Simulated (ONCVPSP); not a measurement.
## Es (Z = 99) ONCV: all-electron and pseudo phase curves

Es (Z = 99), optimised norm-conserving Vanderbilt (ONCV), made with ONCVPSP 4.0.1 (PBE, fully relativistic). Core [Xe] 4f14, reference 5d10 5f11 6s2 6p6 7s2. Waves: 6s+7s: rc 2.05 bohr, ncon 3, nbas 6, qcut 5.2 1/bohr, 2 projectors; 6p: rc 1.90 bohr, ncon 4, nbas 8, qcut 4.2 1/bohr, 3 projectors, debl 0.8 Ha; 5d: rc 1.10 bohr, ncon 4, nbas 9, qcut 15.8 1/bohr, 2 projectors, debl 1.2 Ha; 5f: rc 0.95 bohr, ncon 4, nbas 8, qcut 11.6 1/bohr, 1 projector. Local part: polynomial inside 0.85 bohr (lpopt 5, dvloc0 0 Ha). Core correction: Teter function, fcfact 3, rcfact 1.2.

Open shells are filled in proportion to 2j + 1.

In the d channel the program set the typed energies aside and used -4.610, 0.250 Ha (j = l + 1/2; the other j can differ).

The phase is arctan(r·R′/R) of the radial function R(r), unwrapped; energies in Ha, scanned from -6 to 5 Ha. A pole is an energy at which the radial function vanishes at the test radius. The pseudo phase is shifted by a multiple of π to meet the all-electron one at the reference energy, and phase errors are pseudo minus all-electron; the curves can meet again beyond the range given. Levels narrower than the energy grid can be missing from the lists of poles. Where the grid stepped over a known ghost or core level, its pole and its step of π were put in at the level’s energy.

```csv
channel,radius (bohr),reference energy (Ha),"poles, all-electron","poles, pseudo",unbroken range about the reference energy with phases within 0.05 rad,phase error 1 Ha above the reference energy (rad)
s,2.08,-0.15,"-1.84, 4.61","-1.84, 3.15",below 2.8,-0.012
p3/2,1.93,-0.79,0.50,"-5.58, 0.50",above -5.6,+0.000
p1/2,1.93,-1.29,-0.57,"-2.90, -0.57",above -2.9,+0.000
d5/2,1.12,-4.61,-2.86,-2.86,the whole range,+0.000
d3/2,1.12,-5.10,-3.60,-3.60,the whole range,+0.000
f7/2,0.97,-0.13,none,none,the whole range,-0.000
f5/2,0.97,-0.20,none,none,the whole range,+0.000
```

Note: ghosts flagged at negative energy: s at -524.4 eV, p3/2 at -151.8 eV, p1/2 at -78.8 eV; GHOST(+) flagged for s at 94.9 eV. A true bound ghost makes a file unfit for plane-wave use.

Phases in the f7/2 channel:

| E (Ha) | all-electron | pseudo |
| --- | --- | --- |
| -5.96 | 1.026 | 1.023 |
| -5.40 | 0.968 | 0.965 |
| -4.84 | 0.894 | 0.890 |
| -4.28 | 0.797 | 0.792 |
| -3.72 | 0.666 | 0.661 |
| -3.16 | 0.487 | 0.482 |
| -2.60 | 0.246 | 0.241 |
| -2.04 | -0.053 | -0.057 |
| -1.48 | -0.372 | -0.374 |
| -0.92 | -0.653 | -0.654 |
| -0.36 | -0.872 | -0.872 |
| 0.20 | -1.033 | -1.033 |
| 0.76 | -1.152 | -1.152 |
| 1.32 | -1.242 | -1.242 |
| 1.88 | -1.312 | -1.312 |
| 2.44 | -1.367 | -1.368 |
| 3.00 | -1.413 | -1.413 |
| 3.56 | -1.451 | -1.452 |
| 4.12 | -1.484 | -1.485 |
| 4.68 | -1.513 | -1.515 |

The ONCVPSP run behind this took 11 s (wall time) on one thread (processor not recorded).
